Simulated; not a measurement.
The gradient vanishes at this geometry of MoF3Cl3 (facial octahedral, point group C3v).

```xyz
7

Mo     0.0000     0.0000     0.0538
F      1.1510     0.9429     1.1788
F     -1.3922     0.5254     1.1786
F      0.2410    -1.4681     1.1789
Cl     1.7831    -0.6729    -1.1966
Cl    -0.3087     1.8806    -1.1967
Cl    -1.4741    -1.2078    -1.1967
```
Charge 0, spin multiplicity 1.

Task: A frequency calculation with PBE-D3(BJ)/def2-TZVP with def2 ECPs, restricted as run follows. What does it show?

Result: Minimum. Vibrational wavenumbers (cm⁻¹): 101, 101, 105, 182, 201, 201 (the lowest ones). The finite-difference Hessian keeps the D3 coordination weights fixed. Another start of this set ends 0.89 kcal/mol lower at this level (octahedral, trans Cl/Cl, Cl/F, F/F; that end against this one: sorted bond angles differing by up to 91°; C2v).
